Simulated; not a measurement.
Fm, 100 electrons, occupied as [Rn] 5f12 7s2. Calculated with a radial shooting solver on a logarithmic mesh with Libxc functionals: scalar-relativistic Kohn-Sham, r2SCAN, spin-polarised, spherical densities, finite nucleus; open shells are filled with parallel spins first (spin-orbit coupling, left out, can overturn this in heavy ions); meta-GGA in the generalised Kohn-Sham scheme; Fermi nuclear charge, rms radius 5.89 fm (estimated from 0.836 A^(1/3) + 0.57 fm); hard spherical wall at 2 bohr.

Radial electron density D(r) = 4 pi r^2 rho(r):

r (bohr)   D(r) (e/bohr)   spin D(r)
0.000503           14.78  -0.0000285
0.000655           20.72  -0.0000396
0.0008529          28.71  -0.0000544
0.001111           39.23  -0.0000734
0.001446           52.68  -0.0000969
0.001868           68.68   -0.000124
0.002432           87.84   -0.000154
0.003167           108.4   -0.000185
0.004124           128.0   -0.000213
0.00537            142.8   -0.000239
0.006993           149.0   -0.000276
0.009106           144.9   -0.000361
0.01186            134.6   -0.000565
0.01544            129.1   -0.000972
0.01994            140.9    -0.00157
0.02597            171.7    -0.00219
0.03381            199.2    -0.00234
0.04403            194.3    -0.00117
0.05733            166.1     0.00452
0.07466            164.9      0.0293
0.09721            194.3       0.112
0.1266             181.6       0.296
0.1648             133.0       0.533
0.2129             135.7       0.613
0.2772             144.1       0.337
0.361              92.26    -0.00749
0.4701             55.50       0.339
0.6121             51.68        1.52
0.797              42.46        2.39
1.038              30.70        2.17
1.351              20.70        1.22
1.76               5.696       0.186

D(r) has 4 maxima, at r = 0.00716, 0.0372, 0.106, 0.256 bohr, and minima at 0.0151, 0.0662, 0.183 bohr, inside which lie 1.82, 10.74, 30.11 electrons.

Run time: the calculation behind this took 0.26 s of wall time on one thread (processor not recorded).
